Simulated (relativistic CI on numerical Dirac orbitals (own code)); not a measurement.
**Radial parameters of Sg103+**

Method of calculation: Dirac-Coulomb-Breit CI, separate exchange-only KLI orbitals for each configuration, model QED, unscaled Slater integrals (own radial code, finite nucleus).

Slater integrals F^k, G^k are unscaled and averaged over j, outside the closed core 1s2; ζ comes from projecting the Hamiltonian with its Breit term on Σ l·s of the shell.

- 2p: ζ(2p) = 4.6417e+07 cm⁻¹; <r>(2p) = 0.04129, <r^2>(2p) = 0.002134 (bohr units).
- 3p: ζ(3p) = 1.3886e+07 cm⁻¹; <r>(3p) = 0.1065, <r^2>(3p) = 0.01335 (bohr units).
- 3d: ζ(3d) = 1.8756e+06 cm⁻¹; <r>(3d) = 0.0961, <r^2>(3d) = 0.01064 (bohr units).

Averages of the first 10 configurations, taken without configuration mixing, which lowers the lowest level and can move excited configurations by several eV; other configurations of the list can lie among them:

```
Configuration  Parity  States  Average energy above the lowest level (eV)
           2s    even       2                                         0.3
           2p     odd       6                                      6084.6
           3s    even       2                                     27321.9
           3p     odd       6                                     29121.8
           3d    even      10                                     30338.6
           4s    even       2                                     36443.1
           4p     odd       6                                     37186.3
           4d    even      10                                     37695.4
           4f     odd      14                                     37860.6
           5s    even       2                                     40495.1
```

Cost: the run behind this took 0.69 s of wall time on one thread (processor not recorded).
